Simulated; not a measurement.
Consider the substitution at a C–Ga bond: `C[O][Ga]([OH])[CH2][SiH3]` + `[SH][GaH2]` → `[SiH3]C[S][GaH2]` + `C[O][GaH][OH]`.

Computed with an electronic-structure code on PBE0-D4/def2-TZVP structures; ΔE is electronic, products minus reactants. CBS: MP2 limit from def2 TZ/QZ plus the TZ coupled-cluster correction, frozen cores. Functionals use def2-TZVPP. B3LYP here is the variant with VWN-RPA as its local correlation; programs differ in this. For Ga outer-core shells are correlated without core-valence functions, which leaves a few kJ/mol of doubt a bond. Scalar relativity is left out up to krypton. One conformer a species, not always the lowest.

CCSD(T)/CBS gives +67.3 kJ/mol.

Task: Another level gave +53.9 kJ/mol. Which?
A. RPA@PBE/def2-TZVPP
B. CCSD/def2-TZVPP
C. revPBE-D4/def2-TZVPP
D. B3LYP-D4/def2-TZVPP

Result: C. revPBE-D4 53.9, RPA@PBE/def2-TZVPP 66.0, B3LYP-D4 59.7, CCSD/def2-TZVPP 70.2 kJ/mol.

Largest T1 diagnostic among the species: 0.015.

The D4 term adds −5.4 kJ/mol with B3LYP and −2.4 kJ/mol with PBE0; it sums over pairs of atoms, weighted by their polarisabilities, and B3LYP, whose exchange is more repulsive, gets the larger term. Leaving LDA and LC-ωPBE aside and taking each functional with its dispersion term where it has one, the values, not all of them listed here, spread over 12.6 kJ/mol, from revPBE-D4 to PBE-QIDH. LDA lies −5.8 kJ/mol from PBE without D4.

CCSD(T)/CBS has its own doubt, a few kJ/mol and more with outer-core shells, so smaller differences from it don't rank the levels.

Wall-clock times of runs on species here (5 to 15 atoms): revPBE-D4/def2-TZVPP single point (4 runs), 1 to 3.3 s each on 2 threads, plus one NVIDIA H100 GPU for one of the runs; PBE0-D4/def2-TZVP vibrational analysis (3 runs), 30 s to 2.4 min each on 2 threads, plus one NVIDIA H100 GPU for 2 of the runs. The processor was AMD EPYC 7R13 (where recorded). Some hosts and some GPUs were shared with other jobs. The program was a development build.
